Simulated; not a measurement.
Breaking the C4–H7 bond in C2H6Te (SMILES CC[TeH]) (multiplicity 1 held, fragments rigid). Energies count from the point at 1.090 Å.
Geometry at that point (charge 0, multiplicity 1):
```
atom    x (Å)    y (Å)    z (Å)
----  -------  -------  -------
Te    -0.4414  -0.1550   0.4519
H     -1.5242  -0.0119  -0.8034
C      1.2807  -0.1981  -0.8815
C      1.4841   1.0824  -1.6720
H      1.1513  -1.0651  -1.5249
H      2.1171  -0.3995  -0.2124
H      1.6069   1.9417  -1.0124
H      0.6348   1.2842  -2.3261
H      2.3775   1.0028  -2.2993
```

R- and RO- levels are restricted; in cc, def2 and unpolarised 6-31G sets they are followed outwards from rest. Unrestricted levels (U-) break spin symmetry where that is lower. Levels need not reach the same state.

Correlated levels freeze the cores. Filled d and f shells under p-block atoms count as core.

Codes used: the program.  In def2 rows elements past Kr take small-core potentials, without spin–orbit coupling.

### Question
One of these levels gives 147.87 kcal/mol for the energy at R = 3.489 Å. Which one is it?
A. R-CCSD/def2-SVP
B. R-MP2/def2-SVP
C. U-MP2/def2-SVP
D. R-HF/def2-SVP

### Answer
B, R-MP2/def2-SVP. The others give 189.74 (R-HF/def2-SVP), 111.59 (U-MP2/def2-SVP), 123.76 (R-CCSD/def2-SVP). This far out on the curve restricted CCSD ends too high, as R-MP2 and R-HF do by more: that is a failure of these methods on a closed-shell reference, not the bond's true energy.

Doubts at one or more of the structures used: a restricted determinant that unrestricted orbitals would lower (R-HF/def2-SVP, R-MP2/def2-SVP, R-CCSD/def2-SVP); a spin-contaminated determinant (U-MP2/def2-SVP); other coupled-cluster roots lie near (R-CCSD/def2-SVP); T1 above 0.05 (R-CCSD/def2-SVP).
